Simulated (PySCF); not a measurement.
System: sum formula NH5F (charge +1, singlet). It need not be the lowest isomer of its formula. SMILES: F.[NH4+]
Geometry from a B3LYP-D3(BJ)/def2-TZVP (unnamed code) optimisation:
```xyz
7

N      0.3126     1.2545    -0.3964
H      0.1873     0.2533    -0.1630
H     -0.5071     1.5886    -0.9098
H      1.1480     1.3799    -0.9732
F     -0.3512    -1.2873     0.4271
H     -0.2678    -2.2119     0.5097
H      0.4125     1.7944     0.4670
```
Charge +1, spin multiplicity 1.

Dispersion corrections to the total energy (kcal/mol) from the dftd3 and dftd4 libraries through PySCF: D3(BJ) without and D4 with the three-body term, each with the damping fitted for the functional named.

```json
[
 {"functional": "TPSS", "D3(BJ)": "…", "D4": "-0.85"},
 {"functional": "BHLYP", "D3(BJ)": "-1.36", "D4": "-0.62"},
 {"functional": "HSE06", "D3(BJ)": "…", "D4": "-0.47"},
 {"functional": "CAM-B3LYP", "D3(BJ)": "-0.78", "D4": "-0.51"},
 {"functional": "PBE0", "D3(BJ)": "-0.97", "D4": "…"},
 {"functional": "PW6B95", "D3(BJ)": "-0.46", "D4": "-0.51"},
 {"functional": "LC-wPBE", "D3(BJ)": "-0.98", "D4": "-0.68"}
]
```

Q: Some entries are withheld; supply them.

A: 
- TPSS, D3(BJ): -1.43
- HSE06, D3(BJ): -0.65
- PBE0, D4: -0.52
